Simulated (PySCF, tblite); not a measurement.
Compound: C5H7BN2O2.
SMILES with atom numbers: `[CH3:1][NH:2][B:3]1[CH2:4][O:5][CH:6]=[C:7]([C:8]#[N:9])[O:10]1` (hydrogens: H11, H12, H13 on C1; H14 on N2; H15, H16 on C4; H17 on C6)

Jobs on this species (17 atoms, 72 electrons) with PySCF (density fitting) and tblite. Hardware of each: one thread of an Arm Neoverse N1 (shared host). Other jobs ran on the host; a repeat could differ by tens of per cent or more.

```json
{"level and settings": "GFN2-xTB", "work": "Hessian by finite differences", "basis functions": "–", "SCF cycles": "–", "wall time": "–"}
{"level and settings": "PBE0/pcSseg-1", "work": "shieldings, ring-centre shieldings, charges and field gradients, density and orbital grids written", "basis functions": "205", "SCF cycles": "?", "wall time": "?"}
{"level and settings": "GFN2-xTB", "work": "L-BFGS relaxation", "basis functions": "–", "SCF cycles": "–", "wall time": "–"}
```

Fill in the missing figures.

- PBE0/pcSseg-1; shieldings, ring-centre shieldings, charges and field gradients, density and orbital grids written: 75 s, 16 SCF cycles
